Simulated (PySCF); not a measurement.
C₂H₆BF₃OSi.
SMILES: `FC(F)(F)OBC[SiH3]`

Torsions of this conformer, `[F:1][C:2]([F:3])([F:4])[O:5][BH:6][CH2:7][SiH3:8]`: F1–C2–O5–B6 -63°, C2–O5–B6–C7 -4°, O5–B6–C7–Si8 -100°.

The closed-shell ground state was solved at several levels (PySCF, density fitting, gas phase, non-relativistic). Geometry: PBE0-D3(BJ)/def2-SVP, one conformer, isolated molecule.

| level | basis functions | total energy (Eh) | HOMO (eV) | LUMO (eV) | gap (eV) | dipole (D) |
| --- | --- | --- | --- | --- | --- | --- |
| PBE/pcSseg-1 | 173 | -768.2816 | -7.78 | -1.91 | 5.87 | 1.49 |
| PBE0/pcSseg-1 | 173 | -768.3186 | -9.22 | -0.97 | 8.25 | 1.66 |

**Question.** Estimate the row for CAM-B3LYP/def2-SVPD, a basis of 224 functions; the other rows only guide the guess.

**Answer.** Total energy -768.4160 Eh, HOMO -10.63 eV, LUMO 0.03 eV, gap 10.66 eV, dipole 1.75 D.

**Question.** Over all these levels, which gives the widest orbital gap and which the narrowest?

**Answer.** CAM-B3LYP/def2-SVPD (range-separated hybrid) has the widest, 10.66 eV, and PBE/pcSseg-1 (GGA) the narrowest, 5.87 eV. Functional and basis both differ between the two, so the spread mixes both effects.

**Question.** How far do the dipole and the HOMO energy spread over the levels?

**Answer.** The dipole runs from 1.49 to 1.75 D (mean 1.63 D) and the HOMO from -10.63 to -7.78 eV.

Wall-clock times with 14 atoms in the input: PBE0/pcSseg-1 NMR shielding, 21 s; PBE/pcSseg-1 NMR shielding, 28 s; TDDFT CAM-B3LYP/def2-SVPD, 5.5 min. They ran on one thread of Arm Neoverse V2. The times give a sense of scale, and aren't a controlled comparison. The hosts were shared, so the times are rough.
